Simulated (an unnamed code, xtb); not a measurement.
# Ranking isomers of C4H12BNS

6 gas-phase structures of C4H12BNS, from a drawn sample of its isomers (lower ones may exist). Each was relaxed with GFN2-xTB; where two conformers were screened, the lower at r2SCAN-D4/def2-SVP//GFN2-xTB is listed:

A. `CSCBN(C)C`, a singlet
B. `CCN(C)BSC`, a singlet
C. `CC[C@H](C)SBN`, a singlet
D. a singlet given by its coordinates
E. `CNB(C)CSC`, a singlet
F. `CSBNC(C)C`, a singlet

D (Å):

```xyz
19

C    -2.7917   -1.5157    1.8518
C    -0.9445    1.3561   -0.1431
C    -0.7278    1.1358   -1.6406
C     1.4311   -0.5917   -1.2365
B    -1.6358   -0.5370    1.3927
N    -1.8779    0.4161    0.4222
S    -0.1840   -0.5525   -2.0616
H    -2.9492   -1.4603    2.9277
H    -2.5286   -2.5499    1.6366
H    -3.7459   -1.3154    1.3686
H    -0.5634   -0.5906    1.8718
H    -2.7852    0.4688   -0.0206
H    -1.3068    2.3858   -0.0064
H     0.0034    1.2604    0.3901
H    -1.6630    1.2624   -2.1863
H     0.0102    1.8386   -2.0299
H     2.0004    0.2908   -1.5154
H     1.9359   -1.4851   -1.5883
H     1.2933   -0.6453   -0.1608
```

Close contacts (Å): C1–B5 1.58, C2–C3 1.53, C2–N6 1.44, C3–S7 1.82, C4–S7 1.81, B5–N6 1.38, C1–H8 1.09, C1–H9 1.09, C1–H10 1.09, C2–H13 1.10, C2–H14 1.09, C3–H15 1.09, C3–H16 1.09, C4–H17 1.09, C4–H18 1.08, C4–H19 1.09, B5–H11 1.18, N6–H12 1.01.

Task: Make a reasoned guess at their ranking by r2SCAN-D4/def2-SVP//GFN2-xTB single-point energy.

Result: Calculated order at r2SCAN-D4/def2-SVP//GFN2-xTB: C (0.0), F (4.4), B (12.1), E (16.9), D (24.6), A (33.2) kcal/mol.

Energies above the lowest of each column, in kcal/mol; the last columns are at r2SCAN-D4/def2-SVP geometries and were run for some of them only (a dash: not run or not comparable):

```tsv
structure	GFN2-xTB	HF/STO-3G	r2SCAN-D4/def2-SVP//GFN2-xTB	r2SCAN-D4/def2-SVP	CCSD(T)/def2-SVP + ΔMP2/def2-TZVPP
C	2.6	3.1	0.0	0.0	0.0
F	0.0	0.0	4.4	4.2	4.4
B	1.4	3.9	12.1	12.1	12.6
E	27.5	14.1	16.9	16.9	–
D	22.8	19.5	24.6	–	–
A	23.1	25.1	33.2	–	–
```

CCSD(T)/def2-SVP + ΔMP2/def2-TZVPP puts C lowest of those it was run on; GFN2-xTB picks F, HF/STO-3G picks F. Flexible structures stand in one conformer each, not always the lowest. Frequencies (GFN2-xTB) were run for B, C, F alone. ΔMP2 is the change of the MP2 energy from the smaller to the larger basis.

Over these structures GFN2-xTB departs from r2SCAN-D4/def2-SVP//GFN2-xTB by 6.1 kcal/mol on average once a common shift is removed. The r2SCAN-D4/def2-SVP//GFN2-xTB energy: about 2.5 s on a shared host (unnamed code).

Hardware used for the timed runs behind this: 4 threads of Arm Neoverse V2. The machines were shared, and the unnamed code was a development build.
